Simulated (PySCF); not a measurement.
FeO (SMILES [O]=[Fe]), quintet, geometry from GFN2-xTB (such geometries of metal compounds can be far from the true shape).

Input for PySCF:
```python
from pyscf import gto, scf, dft

mol = gto.M(
    atom='''
Fe   -0.000000   -0.000000   -0.376712
O     0.000000    0.000000    1.224313
''',
    basis='def2-svp',
    charge=0,
    spin=4,
    verbose=4,
)

mf = dft.UKS(mol)
mf.xc = 'b3lyp'
mf = mf.density_fit(auxbasis='def2-universal-jkfit')
mf.kernel()
```

Task: What does this run give for the dipole moment, total energy, number of basis functions?

Result: 
```
Quantity                           Value
-------------------------  -------------
dipole moment                     4.68 D
total energy               -1338.6655 Eh
number of basis functions             45
```

These values belong to the state on which the SCF converged, which isn't shown to be the lowest.
